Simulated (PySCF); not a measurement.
Here is a job for PySCF.
```python
from pyscf import gto, scf, dft, tdscf

mol = gto.Mole()
mol.atom = '''
    C    -0.007850    1.377404   -0.513607
    S     0.002549   -0.002333    0.664816
    C     0.003874   -1.373765   -0.523307
    H    -0.009534    2.291986    0.069400
    H     0.883687    1.332437   -1.133295
    H    -0.903678    1.324796   -1.126468
    H     0.010004   -2.292417    0.053236
    H    -0.892387   -1.324474   -1.135809
    H     0.894977   -1.316832   -1.142635
'''
mol.basis = '6-31g'
mol.charge = 0
mol.spin = 0
mol.verbose = 4
mol.build()

mf = dft.RKS(mol)
mf.xc = 'camb3lyp'
mf.kernel()
td = mf.TDA()
td.nstates = 5
td.kernel()
td.analyze()
```

**Question.** Estimate the HOMO energy that CAMB3LYP/6-31G, TDA (PySCF) returns for this input.

**Answer.** -7.53 eV

**Question.** Predict the HOMO-LUMO gap from CAMB3LYP/6-31G, TDA.

**Answer.** 10.47 eV

**Question.** Estimate the dipole moment that CAMB3LYP/6-31G, TDA returns for this input.

**Answer.** 1.99 D

**Question.** What is the computed number of basis functions (CAMB3LYP/6-31G, TDA)?

**Answer.** 43

**Question.** What is the computed nuclear repulsion energy (CAMB3LYP/6-31G, TDA)?

**Answer.** 110.9206 Eh
